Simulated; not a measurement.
`C=C[SiH](F)F` → 2 C• + 2 F• + 4 H• + Si•  (atomization)

Gas-phase electronic energies from the program, PBE0-D4/def2-TZVP geometries. CCSD(T)/CBS adds triple-zeta CCSD(T) − MP2 to the extrapolated MP2 energy (def2 sets, frozen cores). This one scheme is used for every species, atoms too. Open shells (•) are unrestricted, without spin–orbit coupling. Spin–orbit coupling would lower the free atoms: a little for C, F, Si. One conformer a species, not always the lowest.

```json
{"species": "`C=C[SiH](F)F`", "CCSD(T)/CBS(def2) energy (Eh)": "-567.29655"}
{"species": "C•", "CCSD(T)/CBS(def2) energy (Eh)": "-37.79194"}
{"species": "F•", "CCSD(T)/CBS(def2) energy (Eh)": "-99.66871"}
{"species": "H•", "CCSD(T)/CBS(def2) energy (Eh)": "-0.50000"}
{"species": "Si•", "CCSD(T)/CBS(def2) energy (Eh)": "-288.94402"}
```

(1) Work out ΔE.

Largest T1 diagnostic among the species: 0.012.

## Answers

(1) ΔE = 4 × (-0.50000) + 2 × (-37.79194) + 2 × (-99.66871) + (-288.94402) − (-567.29655) = 1.43123 Eh = +898.1 kcal/mol.

In def2-TZVPP, CCSD(T) changes the Hartree–Fock value by +198.2 kcal/mol (the triples alone add +12.6 kcal/mol) and MP2 changes it by +220.2 kcal/mol; breaking electron pairs costs correlation energy, which Hartree–Fock lacks. The D4 term adds +6.5 kcal/mol with B3LYP and +3.4 kcal/mol with PBE0; it sums over pairs of atoms, weighted by their polarisabilities, and B3LYP, whose exchange is more repulsive, gets the larger term.

B3LYP here is the variant with VWN-RPA as its local correlation; programs differ in this.

For atomizations the MP2-based limit and the directly extrapolated one differ by several kJ/mol either way, and by 10 to 25 for some Ge, Se and Sn compounds, so smaller differences from it don't rank the levels.

Wall times of runs on species here (9 atoms): PBE0-D4/def2-TZVPP single point, 4.4 s; PBE0-D4/def2-TZVP relaxation, 66 s; PBE0-D4/def2-TZVP vibrational analysis, 3.5 min; CCSD(T)/def2-TZVPP single point, 3.7 min. They ran on 2 threads (processor not recorded). The program was a development build.
